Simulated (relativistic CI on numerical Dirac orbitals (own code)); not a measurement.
Computed by Dirac-Coulomb-Breit CI, orbitals from a KLI potential per configuration, QED by a radiative potential, unscaled Slater integrals (own radial code, finite nucleus).

CI space (outside the closed core [Ar]): 3d10 4s, 3d10 4p, 3d10 4d, 3d10 4f, 3d10 5s, 3d10 5p, 3d10 5d, 3d10 5f, 3d10 5g, 3d9 4p2, 3d10 6s, 3d9 4s2, 3d8 4s 4p2, 3d10 6p, 3d9 4p 4d, 3d10 6d, 3d10 6f, 3d9 4p 4f, 3d9 4s 4p, 3d8 4s 4d2, 3d9 4d2, 3d10 7s, 3d9 4d 4f, 3d8 4s 4f2, 3d9 4s 4d, 3d9 4f2, 3d10 8s, 3d9 4s 4f, 3d8 4s2 4p, 3d9 4s 5s, 3d8 4s2 4d, 3d9 4s 5p, 3d8 4s2 4f, 3d9 4s 5d, 3d8 4s 4p 4d, 3d9 4s 5f. Levels of other configurations are missing.

At this charge energies of transitions that change n are usually good to better than 1 %, and those within a shell (Δn = 0) to a few per cent.

Outline of the computed level scheme of Ac LXI. Lowest level of each configuration: 3d10 4s 2S_1/2 at 0.00 eV; 3d10 4p 2P°_1/2 at 139.57 eV; 3d10 4d 2D_3/2 at 611.41 eV; 3d10 4f 2F°_5/2 at 879.69 eV; 3d10 5s 2S_1/2 at 1661.10 eV; 3d10 5p 2P°_1/2 at 1728.56 eV; 3d10 5d 2D_3/2 at 1954.15 eV; 3d10 5f 2F°_5/2 at 2076.56 eV; 3d10 5g 2G_7/2 at 2137.10 eV.

Some strong electric-dipole decays among the lowest 16 levels: 3d10 5g 2G_9/2 → 3d10 4f 2F°_7/2 (6.4e+13 s⁻¹); 3d10 5g 2G_7/2 → 3d10 4f 2F°_5/2 (6.3e+13 s⁻¹); 3d10 5f 2F°_7/2 → 3d10 4d 2D_5/2 (3.7e+13 s⁻¹); 3d10 5f 2F°_5/2 → 3d10 4d 2D_3/2 (3.4e+13 s⁻¹); 3d10 5s 2S_1/2 → 3d10 4p 2P°_3/2 (2.2e+13 s⁻¹); 3d10 5d 2D_5/2 → 3d10 4p 2P°_3/2 (1.9e+13 s⁻¹); 3d10 5p 2P°_1/2 → 3d10 4s 2S_1/2 (1.5e+13 s⁻¹); 3d10 5p 2P°_1/2 → 3d10 4d 2D_3/2 (1.2e+13 s⁻¹).

LS names give the leading component of a level, which can be under half, so a name can repeat, a term be missing and a line seem to break the LS rules.

The calculation behind this needed 5.4 s (wall time) on one thread (processor not recorded).
